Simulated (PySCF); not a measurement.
**Fm²⁺: excitation energy**

Fm²⁺ [Rn] 5f12 (high-spin determinant) → Fm²⁺ [Rn] 5f11 6d1 (high-spin determinant), as a difference of total energies. Computed with PySCF 2.14 in cc-pVDZ-X2C, with the spin-free X2C one-electron Hamiltonian (Gaussian nucleus). Correlated levels: valence: [Xe] 4f14 5d10 frozen; valence and next inner shell: [Kr] 4d10 4f14 frozen. The calculations carry no spin-orbit coupling.

```tsv
method	excitation energy (eV)
UHF	3.035
LDA	6.368
PBE	6.044
PBE0	5.463
r2SCAN	5.294
MP2 (valence)	5.862
SCS-MP2 (valence)	5.673
MP2 (valence and next inner shell)	5.866
SCS-MP2 (valence and next inner shell)	5.586
```

How much does correlation contribute at MP2 (valence and next inner shell)?

5.866 − (3.035) = 2.831 eV, measured against UHF.

A first-order spin-orbit estimate (lowest level to lowest level, LS coupling) adds 0.031 eV.

One determinant can mix LS terms or lose the atom's symmetry, so its energy needn't be that of a pure term.
